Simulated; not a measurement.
The numbers below are computed, except where a source is named.
Polarisability of the californium ion Cf+, [Rn] 5f10 7s1, at imaginary frequency. Code: a radial shooting solver on a logarithmic mesh with Libxc functionals. Model: scalar-relativistic Kohn-Sham, PBE, spin-polarised, spherical densities, finite nucleus; open shells are filled with parallel spins first (spin-orbit coupling, left out, can overturn this in heavy ions); Fermi nuclear charge, rms radius 5.84 fm (estimated from 0.836 A^(1/3) + 0.57 fm). Response by self-consistent Sternheimer equations with the Hartree and adiabatic LDA kernel, the relativistic mass of each level held fixed and spin-orbit coupling left out.

w (hartree),alpha1(iw) (bohr^3)
0.00266,52.18
0.0143,51.87
0.0360,50.21
0.0697,45.59
0.118,37.42
0.186,27.71
0.280,19.36
0.413,13.47
0.605,9.559
0.892,6.765
1.35,4.546
2.12,2.745
3.59,1.398
6.94,0.5337
17.5,0.1188

Static values: alpha1 = 52.20 bohr^3 (7.735 angstrom^3; uncoupled 87.51). C6 = 468.1, triple-dipole C9 = 16080 atomic units. One-pole (London) frequency 4 C6 / (3 alpha1^2) = 0.229 hartree, against 0.344 for minus the highest occupied eigenvalue.

Cost: the calculation behind this took 2.3 s of wall time on one thread (processor not recorded).
